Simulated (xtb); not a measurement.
xtb input (GFN-FF):

```bash
xtb mol.xyz --gfnff --opt tight --chrg 0 --uhf 0
```
mol.xyz:
```
2

Cs    -0.00000000    -0.00000000    -1.53295589
Ag     0.00000000     0.00000000     1.79388456
```

Output:

```
           -------------------------------------------------
          |                Calculation Setup                |
           -------------------------------------------------

          ==================== Thresholds ====================
          CN  :   150.00000
          rep :   500.00000
          disp:  2500.00000
          HB1 :   250.00000
          HB2 :   450.00000

          Pauling EN used:
          Z :47  EN :  1.93
          Z :55  EN :  0.79
          electric field strengths (au): 0.000

           -------------------------------------------------
          |           Force Field Initialization            |
           -------------------------------------------------

          distances ...
          ----------------------------------------
          generating topology and atomic info file ...
          pair mat ...
          computing topology distances matrix with Floyd-Warshall algo ...
          making topology EEQ charges ...
          #fragments for EEQ constrain: 1
          ----------------------------------------
          generating topology and atomic info file ...
          pair mat ...
          computing topology distances matrix with Floyd-Warshall algo ...
          making topology EEQ charges ...
          #fragments for EEQ constrain: 1
          rings ...
          # BATM   0
          # H in HB   0

  atom   neighbors  erfCN metchar sp-hybrid imet pi  qest     coordinates
    1  Cs      1    0.97   0.03         0    1    0   0.114   -0.000000   -0.000000   -2.896867
    2  Ag      1    0.97   0.01         2    2    0  -0.114    0.000000    0.000000    3.389951

          #atoms :   2
          #bonds :   1
          #angl  :   0
          #tors  :   0
          #nmol  :   1
          #optfrag :   1
           -------------------------------------------------
          |                   G F N - F F                   |
          |          A general generic force-field          |
          |                  Version 1.0.3                  |
           -------------------------------------------------
          Number of HB bonds (bound hydrogen)     0
          Number of HB bonds (unbound hydrogen)   0
          Number of XB bonds                      0

 E+G (total)                   0 d,  0 h,  0 min,  0.000 sec
 distance/D3 list               ...        0 min,  0.000 sec (  0.796%)
 non bonded repulsion           ...        0 min,  0.000 sec (  8.607%)
 dCN                            ...        0 min,  0.000 sec (  2.075%)
 EEQ energy and q               ...        0 min,  0.000 sec ( 15.940%)
 D3                             ...        0 min,  0.000 sec ( 12.895%)
 EEQ gradient                   ...        0 min,  0.000 sec (  5.658%)
 bonds                          ...        0 min,  0.000 sec (  4.470%)
 bend and torsion               ...        0 min,  0.000 sec (  0.665%)
 bonded ATM                     ...        0 min,  0.000 sec (  0.487%)
 HB/XB (incl list setup)        ...        0 min,  0.000 sec ( 10.820%)

         :::::::::::::::::::::::::::::::::::::::::::::::::::::
         ::                     SUMMARY                     ::
         :::::::::::::::::::::::::::::::::::::::::::::::::::::
         :: total energy              -0.043577301060 Eh    ::
         :: gradient norm              0.002179543068 Eh/a0 ::
         ::.................................................::
         :: bond energy               -0.016618423603 Eh    ::
         :: angle energy               0.000000000000 Eh    ::
         :: torsion energy             0.000000000000 Eh    ::
         :: repulsion energy           0.000006351026 Eh    ::
         :: electrostat energy        -0.026602399229 Eh    ::
         :: dispersion energy         -0.000362829254 Eh    ::
         :: HB energy                  0.000000000000 Eh    ::
         :: XB energy                  0.000000000000 Eh    ::
         :: bonded atm energy          0.000000000000 Eh    ::
         :: external energy            0.000000000000 Eh    ::
         :: add. restraining           0.000000000000 Eh    ::
         :: total charge               0.000000000000 e     ::
         :::::::::::::::::::::::::::::::::::::::::::::::::::::

      -----------------------------------------------------------
     |                   =====================                   |
     |                        A N C O P T                        |
     |                   =====================                   |
     |               Approximate Normal Coordinate               |
     |                Rational Function Optimizer                |
      -----------------------------------------------------------
      -----------------------------------------------------------
     |                   =====================                   |
     |                        A N C O P T                        |
     |                   =====================                   |
     |               Approximate Normal Coordinate               |
     |                Rational Function Optimizer                |
      -----------------------------------------------------------

          ...................................................
          :                      SETUP                      :
          :.................................................:
          :   optimization level             tight          :
          :   max. optcycles                   200          :
          :   ANC micro-cycles                  20          :
          :   degrees of freedom                 1          :
          :.................................................:
          :   RF solver                   davidson          :
          :   write xtbopt.log                true          :
          :   linear (good luck)              true          :
          :   energy convergence         0.1000000E-05 Eh   :
          :   grad. convergence          0.8000000E-03 Eh/α :
          :   maxmium RF displ.          1.0000000          :
          :   Hlow (freq-cutoff)         0.1000000E-01      :
          :   Hmax (freq-cutoff)         5.0000000          :
          :   S6 in model hess.         20.0000000          :
          ...................................................

generating ANC from exact Hessian ...
Using GFN-FF Lindh-Hessian
 Shifting diagonal of input Hessian by    9.6549717517246895E-003
 Lowest  eigenvalues of input Hessian
    0.000000    0.000000    0.000000    0.000000    0.000000    0.010000
 Highest eigenvalues
    0.000000    0.000000    0.000000    0.000000    0.000000    0.010000

........................................................................
.............................. CYCLE    1 ..............................
........................................................................
     iter. time                 ...        0 min,  0.000 sec
 * total energy  :    -0.0435773 Eh     change        0.0000000E+00 Eh
   gradient norm :     0.0021795 Eh/α   predicted     0.0000000E+00 (   0.00%)
   displ. norm   :     0.2084811 α      lambda       -0.4543947E-03
   maximum displ.:     0.2084811 α      in ANC's #1, #1, #1, ...

........................................................................
.............................. CYCLE    2 ..............................
........................................................................
     iter. time                 ...        0 min,  0.000 sec
 * total energy  :    -0.0434338 Eh     change        0.1434747E-03 Eh
   gradient norm :     0.0035231 Eh/α   predicted    -0.2370717E-03 (-265.24%)
   displ. norm   :     0.1267308 α      lambda       -0.4464847E-03
   maximum displ.:     0.1267308 α      in ANC's #1, #1, #1, ...

........................................................................
.............................. CYCLE    3 ..............................
........................................................................
     iter. time                 ...        0 min,  0.000 sec
 * total energy  :    -0.0436636 Eh     change       -0.2297922E-03 Eh
   gradient norm :     0.0000739 Eh/α   predicted    -0.2268262E-03 (  -1.29%)
   displ. norm   :     0.0040738 α      lambda       -0.2035160E-06
   maximum displ.:     0.0040738 α      in ANC's #1, #1, #1, ...

........................................................................
.............................. CYCLE    4 ..............................
........................................................................
     iter. time                 ...        0 min,  0.000 sec
 * total energy  :    -0.0436637 Eh     change       -0.7124200E-07 Eh
   gradient norm :     0.0000389 Eh/α   predicted    -0.1003727E-06 (  40.89%)
   displ. norm   :     0.0014057 α      lambda       -0.3714779E-07
   maximum displ.:     0.0014057 α      in ANC's #1, #1, #1, ...

   *** GEOMETRY OPTIMIZATION CONVERGED AFTER 4 ITERATIONS ***

------------------------------------------------------------------------
 total energy gain   :        -0.0000864 Eh       -0.0542 kcal/mol
 total RMSD          :         0.0549256 a0        0.0291 Å
 total power (kW/mol):        -0.0567034 (step) -148.4326 (real)
------------------------------------------------------------------------

 ANCopt (total)                0 d,  0 h,  0 min,  0.002 sec
 optimizer setup                ...        0 min,  0.000 sec (  9.189%)
 model hessian                  ...        0 min,  0.000 sec (  2.189%)
 ANC generation                 ...        0 min,  0.000 sec ( 21.117%)
 coordinate transformation      ...        0 min,  0.000 sec (  2.002%)
 single point calculation       ...        0 min,  0.000 sec ( 13.406%)
 optimization log               ...        0 min,  0.000 sec ( 12.046%)
 hessian update                 ...        0 min,  0.000 sec (  1.331%)
 rational function              ...        0 min,  0.000 sec ( 17.739%)

================
 final structure:
================
2
 xtb: 6.7.1
Cs           0.00000000000000        0.00000000000000       -1.56202124252563
Ag           0.00000000000000        0.00000000000000        1.82294991252563
Note: The following floating-point exceptions are signalling: IEEE_DIVIDE_BY_ZERO IEEE_UNDERFLOW_FLAG IEEE_DENORMAL
normal termination of xtb

 Bond Distances (Angstroems)
 ---------------------------
Cs1-Ag2=3.3850       Ag2-Cs1=3.3850
 Cs Ag Rav=3.3850 sigma=0.0000  Rmin=3.3850  Rmax=3.3850     1

 selected bond angles (degree)
 --------------------

 selected dihedral angles (degree)
 ---------------------------------

           -------------------------------------------------
          |                Final Singlepoint                |
           -------------------------------------------------
         :::::::::::::::::::::::::::::::::::::::::::::::::::::
         ::                     SUMMARY                     ::
         :::::::::::::::::::::::::::::::::::::::::::::::::::::
         :: total energy              -0.043663689768 Eh    ::
         :: gradient norm              0.000038941636 Eh/a0 ::
         ::.................................................::
         :: bond energy               -0.016756718806 Eh    ::
         :: angle energy               0.000000000000 Eh    ::
         :: torsion energy             0.000000000000 Eh    ::
         :: repulsion energy           0.000004422453 Eh    ::
         :: electrostat energy        -0.026548431505 Eh    ::
         :: dispersion energy         -0.000362961910 Eh    ::
         :: HB energy                  0.000000000000 Eh    ::
         :: XB energy                  0.000000000000 Eh    ::
         :: bonded atm energy          0.000000000000 Eh    ::
         :: external energy            0.000000000000 Eh    ::
         :: add. restraining           0.000000000000 Eh    ::
         :: total charge               0.000000000000 e     ::
         :::::::::::::::::::::::::::::::::::::::::::::::::::::

           -------------------------------------------------
          |                Property Printout                |
           -------------------------------------------------

molecular dipole:
                 x           y           z       tot (Debye)
 q only:        0.000       0.000      -1.015       2.579
           -------------------------------------------------
          |                Geometry Summary                 |
           -------------------------------------------------

      molecular mass/u    :      240.7736016
   center of mass at/Å    :        0.0000000       0.0000000      -0.0455320
  moments of inertia/u·Å² :        0.0000000E+00   0.6822400E+03   0.6822400E+03
rotational constants/cm⁻¹ :             Infinity   0.2470924E-01   0.2470924E-01

 * 1 selected distances

     #   Z          #   Z                                           value/Å
     0   0          0   0                                         0.0000000 (max)

 * 0 distinct bonds (by element types)

   Z      Z             #   av. dist./Å        max./Å        min./Å

optimized geometry written to: xtbopt.xyz

           -------------------------------------------------
          | TOTAL ENERGY               -0.043663689768 Eh   |
          | GRADIENT NORM               0.000038941636 Eh/α |
           -------------------------------------------------
########################################################################
[WARNING] Runtime exception occurred
-1- gfnff_setup: Could not read topology file.
########################################################################

------------------------------------------------------------------------
------------------------------------------------------------------------
 total:
 SCF:
 ANC optimizer:
```
